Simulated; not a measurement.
An input meant for MoCp2(C2H4) (C12H14Mo) (charge 0, singlet).

```yaml
crystal:
  periodic: [false, false, false]
  atoms:
    - {symbol: Mo, position_ang: [-0.040279, 0.000413, -0.000770]}
    - {symbol: C, position_ang: [-1.808479, -0.017739, 1.390970]}
    - {symbol: C, position_ang: [-0.970329, 1.101127, 1.768041]}
    - {symbol: C, position_ang: [0.250564, 0.537644, 2.251768]}
    - {symbol: C, position_ang: [0.179177, -0.892577, 2.156297]}
    - {symbol: C, position_ang: [-1.085688, -1.253520, 1.607362]}
    - {symbol: H, position_ang: [-2.849319, 0.057673, 1.062344]}
    - {symbol: H, position_ang: [-1.254414, 2.159130, 1.794542]}
    - {symbol: H, position_ang: [1.104411, 1.108340, 2.632014]}
    - {symbol: H, position_ang: [0.966106, -1.595294, 2.449735]}
    - {symbol: H, position_ang: [-1.465566, -2.272147, 1.467915]}
    - {symbol: C, position_ang: [0.244144, -0.544711, -2.252504]}
    - {symbol: C, position_ang: [0.204208, 0.886707, -2.157971]}
    - {symbol: C, position_ang: [-1.053332, 1.276347, -1.611452]}
    - {symbol: C, position_ang: [-1.803817, 0.056732, -1.396314]}
    - {symbol: C, position_ang: [-0.989959, -1.080654, -1.771179]}
    - {symbol: H, position_ang: [1.085852, -1.134740, -2.630536]}
    - {symbol: H, position_ang: [1.007902, 1.570904, -2.449938]}
    - {symbol: H, position_ang: [-1.412111, 2.302947, -1.474757]}
    - {symbol: H, position_ang: [-2.846799, 0.005251, -1.069686]}
    - {symbol: H, position_ang: [-1.296442, -2.132368, -1.797619]}
    - {symbol: C, position_ang: [2.103240, 0.701993, 0.033823]}
    - {symbol: C, position_ang: [2.088413, -0.744263, -0.025206]}
    - {symbol: H, position_ang: [2.425024, 1.268561, -0.853600]}
    - {symbol: H, position_ang: [2.422434, 1.198959, 0.963076]}
    - {symbol: H, position_ang: [2.390343, -1.316782, 0.865379]}
    - {symbol: H, position_ang: [2.404706, -1.247934, -0.951734]}
basis:
  gaussian: {orbitals: cc-pVTZ-PP}
hamiltonian: {xc: {name: r2SCAN50}, dispersion: d4}
scf: {lower_state_search: off}
output: {forces: true}
```

```sh
$ dft run in.yaml --threads 2 --pin off --events-out ev --progress --plain --max-ram 22528MiB --backend cuda --devices 0, --max-vram 18GiB
```

Shortened log:

```
Functional definition: r2SCAN50
  name "r2SCAN50"
  cite "Bursch, Neugebauer, Ehlert & Grimme, J. Chem. Phys. 156, 134105 (2022) doi:10.1063/5.0086040"
  cite "Furness, Kaplan, Ning, Perdew & Sun, J. Phys. Chem. Lett. 11, 8208 (2020) doi:10.1021/acs.jpclett.0c02405"
  cite "Furness, Kaplan, Ning, Perdew & Sun, J. Phys. Chem. Lett. 11, 9248 (2020) doi:10.1021/acs.jpclett.0c03077"
  parent r2scan
  parameter a = 0.5
  parameter k0 = 0.174
  parameter k1 = 0.065
  parameter a1 = 4.9479
  exchange = (1 - a)*r2scan_x(k0 = k0, k1 = k1, a1 = a1) + a*exact_x
  correlation = r2scan_c
these checks for a lower state are left out or cut short: stability, starts, cluster_reference, orbital_swaps, neighbouring_geometries, increment
Error: [file] the basis set cc-pVTZ-PP has no functions for C
```

In this input the basis set is misnamed or doesn't suit the job. The input was rejected before any iteration.

The run behind this (27 atoms in its input) lasted 1.1 s of wall time on one NVIDIA H100 GPU, with 2 threads of AMD EPYC 7R13. The host and GPU were shared with other jobs. The program was a development build.
